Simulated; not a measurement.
Q: Name a neutral molecule of C, Cl, F, Ge, N with LUMO energy (PBE0/def2-TZVPP) between -1.80 and -1.50 eV and HOMO energy (PBE0/def2-TZVPP) between -10.80 and -10.50 eV (PBE0-D4/def2-TZVP geometry).

A: `N#[C][Ge]([F])([F])[Cl]` (-1.65 eV, -10.66 eV). Other molecules can fit too; these were computed, each in one conformer that needn't be the lowest.

Wall time of a run on this molecule: PBE0-D4/def2-TZVP vibrational analysis, 58 s. It ran on 4 threads of Intel Xeon 6975P-C. Shared host; development build.
